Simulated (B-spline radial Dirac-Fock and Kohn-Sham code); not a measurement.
Core and valence levels of Db⁸⁹⁺

System: the Db⁸⁹⁺ ion in the configuration [Ne] 3s2 3p4 (predicted ground configuration); nuclear rms radius 5.9599 fm (A = 268).

Level of theory: Dirac-Fock ΔSCF + Breit + QED; an atomic code on a B-spline grid. The model has no electron correlation. Energies are counted from the vacuum level. Subshells whose hole state is unreliable or did not converge are left out.

All terms are in eV, carry their sign (relaxation lowers the binding energy) and add up to the binding energy; ⟨r⟩ is the mean radius of the orbital in the initial state.

| subshell | −ε (Koopmans) | relaxation | Gaunt | retardation | QED | binding energy | ⟨r⟩ (bohr) |
| --- | --- | --- | --- | --- | --- | --- | --- |
| K | 171135.1 | -44.55 | -841.30 | 79.05 | -415.63 | 169912.7 | 0.011 |
| L1 | 40876.4 | -8.78 | -108.51 | 8.55 | -77.22 | 40690.4 | 0.045 |
| L2 | 39959.7 | -12.64 | -176.38 | 11.23 | -12.76 | 39769.1 | 0.036 |
| M1 | 16156.6 | -1.00 | -28.20 | 3.09 | -20.22 | 16110.3 | 0.113 |
| M2,3 | 14416.9 | -1.00 | -31.74 | 6.36 | -4.31 | 14386.2 | 0.123 |

For the deepest level, K (1s), the Breit terms make up -0.449 % of the binding energy, QED -0.245 % and orbital relaxation -0.026 %.

Going to the tabulated ground configuration of the next ion removes an electron from M2,3 (3p), computed at 14386.2 eV. NIST lists 13700 ± 300 eV as the ionisation energy of this species (theoretical), -686.21 eV from the computed value. Where a p, d or f shell is open in either ion the computed value averages over both j values and all terms, while the table refers to the lowest levels; that difference holds spin-orbit splitting (largest in heavy or highly charged ions), term energies where several electrons share open shells, and correlation, and it can reach 10 % or more.
